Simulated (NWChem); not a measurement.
# C2H9BO; SMILES of its parts BC.CO

```xyz
13

B      0.7421    -0.7892    -0.3190
H      0.8830    -0.5341    -1.5072
H      1.7786    -1.1142     0.2446
C     -0.5447    -1.6648     0.0656
H     -0.7230    -1.7513     1.1537
H     -0.3673    -2.6945    -0.2898
H     -1.4889    -1.3406    -0.4062
C     -0.5372     1.5463    -0.1759
O      0.5313     0.7474     0.3205
H     -1.5146     1.0930     0.0454
H     -0.4011     1.5994    -1.2622
H     -0.4713     2.5547     0.2564
H      0.4791     0.6618     1.2814
```
Atoms are numbered in this order, from 1.

Results from NWChem. Pople sets run with spherical d functions. Coordinates come from a PBE0/def2-SVP optimisation. Atomic charges in e: unrestrained fits to the electrostatic potential beside Mulliken populations; buried atoms are poorly determined by the fit.

What does the run give for Hartree-Fock/6-31G*? Quantities: ESP B1; Mulliken B1; ESP C4; Mulliken C4; ESP C8; Mulliken C8; ESP O9; Mulliken O9; relative RMS misfit of the potential (%).


* **ESP B1**: 0.41
* **Mulliken B1**: 0.36
* **ESP C4**: -0.19
* **Mulliken C4**: -0.67
* **ESP C8**: 0.18
* **Mulliken C8**: -0.20
* **ESP O9**: -0.45
* **Mulliken O9**: -0.74
* **relative RMS misfit of the potential (%)**: 19
